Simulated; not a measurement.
Reaction (substitution at a C–C bond): `C=C(C)BC` + HI → `C=C(I)BC` + CH₄

Computed with an electronic-structure code on PBE0-D4/def2-TZVP structures; ΔE is electronic, products minus reactants. CCSD(T)/CBS is the MP2 limit (def2-TZVPP, def2-QZVPP) plus CCSD(T) − MP2 in def2-TZVPP, frozen cores. This one scheme is used for every species. Functionals use def2-TZVPP. def2 core potentials past Kr. For I outer-core shells are correlated without core-valence functions, which leaves a few kJ/mol of doubt a bond. One conformer a species, not always the lowest.

```tsv
level	ΔE (kJ/mol)	difference from CCSD(T)/CBS
r2SCAN-D4	-9.9	1.7
ωB97X-V	-2.2	9.4
ωB97M-V	-3.7	7.9
B2PLYP	-8.2	3.4
PBE	-9.3	2.3
CCSD/def2-TZVPP	-1.9	9.7
HF/def2-QZVPP	7.6	19.2
SCS-MP2/def2-QZVPP	-13.6	-2.0
HF/CBS(def2)	7.6	19.2
MP2/CBS(def2)	-19.8	-8.2
CCSD(T)/CBS	-11.6	0
```

Largest T1 diagnostic among the species: 0.010.

From PBE to PBE0 (25 % exact exchange), in def2-TZVPP and without D4, ΔE moves by +6.0 kJ/mol. In def2-TZVPP, CCSD(T) changes the Hartree–Fock value by −14.1 kJ/mol (the triples alone add −4.6 kJ/mol) and MP2 changes it by −22.3 kJ/mol.

CCSD(T)/CBS has its own doubt, a few kJ/mol and more with outer-core shells, so smaller differences from it don't rank the levels.

Wall times of runs on species here (2 to 14 atoms): B97M-V/def2-TZVPP single point (2 runs), 0.9 to 1 s each on 2 threads; CCSD(T)/def2-TZVPP single point (4 runs), 0.55 s to 3 min each on 2 to 4 threads. They ran on Arm Neoverse V2 or Intel Xeon at 2.6 GHz (where recorded). Some hosts were shared, so the times are rough. The program was a development build.
